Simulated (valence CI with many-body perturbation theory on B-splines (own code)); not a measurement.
## Valence orbitals of Hs LXIX

Method: valence CI with perturbative core correlation (CI+MBPT): four valence electrons over a frozen Dirac-Fock core [Kr], a basis of 7 s, 7 p, 8 d, 6 f, 4 g, 1 h functions for each j, with the one-electron correlation potential Σ1, the two-electron term Σ2, the three-electron term Σ3, Breit, model QED; selected CI, second order for the rest, scaled by the run's own slope (own B-spline code, finite nucleus).

The last digits are not significant, and no measured levels were compared; by estimate large intervals hold to a few tenths of a per cent, small ones and those within an open d or f shell to about a per cent. Excitations out of the core, of the other parity, are not computed and may begin above about 238 eV (a cautious bound); beyond it only levels of the ground parity were kept, without lifetimes.

These are the spectroscopic orbitals of the CI (the correlating ones are not listed), shaped by the core and the other valence electrons. h is the expectation value of the core's Dirac-Fock operator, without the valence repulsion; Σ1 is computed up to l = 3 at one energy for each symmetry, that of its lowest orbital but kept below the first core excitation, so for empty shells it is not the orbital's own correlation shift; Breit and QED include the response of the core.

| Orbital | h (hartree) | Σ1 (cm⁻¹) | Breit (cm⁻¹) | QED (cm⁻¹) | ⟨r⟩ (bohr) |
| --- | --- | --- | --- | --- | --- |
| 5s1/2 | -140.76 | -14161 | 31095 | 22057 | 0.3931 |
| 6s1/2 | -92.429 | -5711 | 16280 | 11874 | 0.5982 |
| 7s1/2 | -65.37 | -3008 | 9431 | 7070 | 0.8475 |
| 5p1/2 | -136.96 | -15120 | 47233 | 4476 | 0.3912 |
| 6p1/2 | -90.351 | -6285 | 25345 | 2450 | 0.5991 |
| 7p1/2 | -64.114 | -3352 | 14596 | 1472 | 0.8513 |
| 5p3/2 | -124.49 | -10855 | 20861 | 4812 | 0.4331 |
| 6p3/2 | -83.604 | -4856 | 11624 | 2713 | 0.6492 |
| 7p3/2 | -60.047 | -2682 | 8283 | 1660 | 0.9104 |
| 4d3/2 | -195.32 | -26947 | 44389 | -2407 | 0.2418 |
| 5d3/2 | -118.97 | -13485 | 20142 | -814 | 0.4233 |
| 6d3/2 | -80.559 | -6315 | 11085 | -411 | 0.6467 |
| 4d5/2 | -190.23 | -24649 | 28277 | -143 | 0.2498 |
| 5d5/2 | -116.59 | -13001 | 13115 | 178 | 0.4329 |
| 6d5/2 | -79.237 | -6016 | 7321 | 130 | 0.6583 |
| 4f5/2 | -177.61 | -51012 | 18251 | -3092 | 0.2225 |
| 5f5/2 | -111 | -13329 | 8122 | -1218 | 0.4124 |
| 4f7/2 | -175.98 | -40730 | 7969 | -1943 | 0.2261 |
| 5f7/2 | -110.21 | -12227 | 3622 | -692 | 0.4163 |
| 5g7/2 | -106 |  | 639 | -636 | 0.3778 |
| 5g9/2 | -105.67 |  | -700 | -391 | 0.3799 |

Among the shells of the start configuration 4d4, Σ1 is largest in size for 4d3/2, where it is 0.063 % of h.

Lowest root of each symmetry, sizes in configuration state functions:

```
J  Parity  Roots  Reference  Variational  Second order  Change by selected CI (cm⁻¹)  Change by second order (cm⁻¹)
0    even      5         34         5637         13562                         -7173                             -1
1    even      4         58        11291         41997                         -5953                             -5
2    even      8        105        17681         61814                         -7464                             -7
3    even      6         98        17902         74664                         -7535                             -8
4    even      7        110        17972         75996                         -7033                             -7
5    even      2         81        13229         71040                         -6389                             -8
6    even      2         68        10493         58301                         -6728                             -7
1     odd      2         98        13435         48513                         -9884                             -5
2     odd      2        140        13798         94005                         -7858                             -9
3     odd      2        155        16566        111671                         -8816                            -10
4     odd      2        144        15620         94323                         -6612                             -8
```

Timing: the calculation behind this took 41 s of wall time on one thread of Intel Xeon at 2.3 GHz. The host was shared, so the time is rough.
